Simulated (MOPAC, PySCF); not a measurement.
CH₄B₂, SMILES `B1BC1`, neutral singlet in the gas phase. 

Cartesian coordinates (Å):
```xyz
7

B     -0.6738    -0.6761    -0.1690
B      0.8262    -0.6326     0.1479
C      0.1748     0.6789     0.0641
H     -1.8118    -0.8719    -0.4167
H      1.9209    -1.0006     0.3655
H     -0.9255     0.7910    -0.1661
H      0.4891     1.7113     0.1742
```
Charge 0, spin multiplicity 1.

All levels are single points at this geometry (B3LYP-D3(BJ)/def2-TZVP); Pople sets use spherical d functions. Orbital energies aren't observables, and empty levels follow the basis.

| level | HOMO (eV) | LUMO (eV) | gap (eV) | dipole (D) | vertical IE, Delta-SCF (eV) |
|---|---|---|---|---|---|
| B3LYP-D3(BJ)/def2-TZVP in PySCF | -7.34 | -0.97 | 6.37 | 2.04 | – |
| BP86/6-31G* in PySCF | -6.08 | -1.43 | 4.65 | 2.17 | – |
| HF/6-31G* in PySCF | -10.34 | 3.58 | 13.92 | 2.07 | 8.95 |
| HF/STO-3G in PySCF | -8.76 | 7.19 | 15.95 | 2.09 | – |
| AM1 in MOPAC | -9.60 | 1.25 | 10.85 | 1.45 | – |
| PM3 in MOPAC | -11.69 | -0.03 | 11.66 | 3.62 | – |
